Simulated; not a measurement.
Results at the PBE0-D4/def2-TZVP geometry: HOMO energy (PBE/def2-TZVPP) -5.33 eV; LUMO energy (ωB97M-V/def2-TZVPP) -0.02 eV; HOMO–LUMO gap (PBE/def2-TZVPP) 2.26 eV.

Each molecule was computed in one conformer, which needn't be the lowest.

Which molecule gave them?
A. `O[SiH]1C[CH2][AlH]1`
B. `C=CCC(F)S`
C. `BC(C)F`
D. `CC(=S)C(C)F`

D. The others give `BC(C)F`: -7.09, 0.20, 4.34; `O[SiH]1C[CH2][AlH]1`: -5.49, -0.10, 2.96; `C=CCC(F)S`: -6.07, 1.77, 4.80.

Wall times of runs on species here: PBE0-D4/def2-TZVP vibrational analysis (2 runs), 99 s to 3.5 min each. They ran on 2 to 4 threads of Arm Neoverse V2 (where recorded). Some shared hosts; development build.
